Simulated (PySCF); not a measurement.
A species of formula C4H5FSi has this rotational fingerprint, computed with PySCF 2.14.0, PBE0-D3(BJ)/def2-SVP geometry optimisation, gas phase:

- Rotational constants: A = 11062, B = 1229, C = 1121 MHz
- Dipole components: |μa| = 0.20 D, |μb| = 1.67 D, |μc| = 0.01 D
- Inertial defect: -5.95 u·Å²
- κ: -0.98

Question: Which structure is it? (One computed conformer of each.)
A. `FC1=CC=C[SiH2]1`
B. `[CH:1]#[C:2][SiH2:3]/[CH:4]=[CH:5]\[F:6]` with C2–Si3–C4–C5 179°
C. `FC1=C[SiH2]C=C1`

Answer: B. It is C#C[SiH2]/C=C\F, a near-prolate asymmetric top. The candidates at the same level (rigid rotor, commonest isotopes):

| SMILES | A (MHz) | B (MHz) | C (MHz) | μa (D) | μb (D) | μc (D) | Δ (u·Å²) | point group | rotor |
| --- | --- | --- | --- | --- | --- | --- | --- | --- | --- |
| FC1=C[SiH2]C=C1 | 6202 | 2383 | 1757 | 0.88 | 0.60 | 0.00 | -5.93 | Cs | asymmetric top |
| FC1=CC=C[SiH2]1 | 4822 | 2819 | 1817 | 1.23 | 0.39 | 0.00 | -5.96 | Cs | asymmetric top |
| C#C[SiH2]/C=C\F | 11062 | 1229 | 1121 | 0.20 | 1.67 | 0.01 | -5.95 | – | near-prolate asymmetric top |

`FC1=CC=C[SiH2]1` has B 129 % too high; `FC1=C[SiH2]C=C1` has B 94 % too high. No structure here is proved a minimum.

Timing: 3 timed runs behind this (PBE0-D3(BJ)/def2-SVP geometry optimisation; inputs of 11 atoms) took 33 to 61 s of wall time each, on one thread of Arm Neoverse N1 or Arm Neoverse V1. The hosts were shared with other jobs.
